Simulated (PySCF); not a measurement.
These 4 structures share the formula C9H10O2. The calculation used PBE0-D3(BJ)/def2-SVP geometry optimisation, gas phase (PySCF). Energies are electronic, without zero-point or thermal terms, for one conformer each. No frequencies were run at this level. Point groups hold within 0.08 Å.

Question: Rank from lowest to highest electronic energy at this level (kcal/mol).
A. `[CH3:1][O:2][C:3](=[O:4])[c:5]1[cH:6][cH:7][cH:8][c:9]([CH3:10])[cH:11]1` with C1–O2–C3–O4 0°, O2–C3–C5–C6 1° (methyl 3-methylbenzoate)
B. `[CH3:1][O:2][CH2:3][c:4]1[cH:5][cH:6][cH:7][cH:8][c:9]1[CH:10]=[O:11]` with C1–O2–C3–C4 180°, O2–C3–C4–C5 0°, C8–C9–C10–O11 180°
C. `[CH3:1][CH2:2][O:3][C:4](=[O:5])[c:6]1[cH:7][cH:8][cH:9][cH:10][cH:11]1` with C1–C2–O3–C4 83°, C2–O3–C4–O5 1°, O3–C4–C6–C7 -179°
D. `[CH2:1]=[CH:2][CH2:3][O:4][c:5]1[cH:6][cH:7][c:8]([OH:9])[cH:10][cH:11]1` with C1–C2–C3–O4 -142°, C2–C3–O4–C5 73°, C3–O4–C5–C6 2°, C7–C8–O9–H 1°

Answer: C (0.0), A (0.4), B (28.2), D (39.9).

As drawn, the lowest has a C=O bond and a C(=O)–O unit, which the highest lacks; the highest has an O–H bond and a C=C bond outside aromatic rings, which the lowest lacks. Neighbours under 2.5 kcal/mol apart (CCOC(=O)c1ccccc1 and COC(=O)c1cccc(C)c1) can change places with a better method, another conformer or zero-point energy.

```json
{"SMILES": "CCOC(=O)c1ccccc1", "E (Eh)": "-498.53122", "E rel (kcal/mol)": "0.0", "dipole (D)": "1.78", "point group": "C1", "A, B, C (MHz)": "2993, 610.8, 532.0"}
{"SMILES": "COC(=O)c1cccc(C)c1", "E (Eh)": "-498.53062", "E rel (kcal/mol)": "0.4", "dipole (D)": "1.60", "point group": "–", "A, B, C (MHz)": "2579, 657.9, 527.7"}
{"SMILES": "COCc1ccccc1C=O", "E (Eh)": "-498.48631", "E rel (kcal/mol)": "28.2", "dipole (D)": "1.68", "point group": "Cs", "A, B, C (MHz)": "1552, 893.7, 571.2"}
{"SMILES": "C=CCOc1ccc(O)cc1", "E (Eh)": "-498.46762", "E rel (kcal/mol)": "39.9", "dipole (D)": "2.45", "point group": "C1", "A, B, C (MHz)": "2591, 602.3, 512.2"}
```

As an exercise, what shares would exp(−E/RT) give at 1000 K from these electronic energies alone (no entropy, no degeneracies)?

RT = 1.987 kcal/mol: CCOC(=O)c1ccccc1 54.8 %, COC(=O)c1cccc(C)c1 45.2 %, COCc1ccccc1C=O under 0.1 %, C=CCOc1ccc(O)cc1 under 0.1 %.

Cost: 4 timed runs behind this (PBE0-D3(BJ)/def2-SVP geometry optimisation; inputs of 21 atoms) took 68 s to 2.9 min of wall time each, on 1 to 2 threads of various AMD EPYC and Intel Xeon processors (where recorded). Some hosts were shared, so the times are rough.
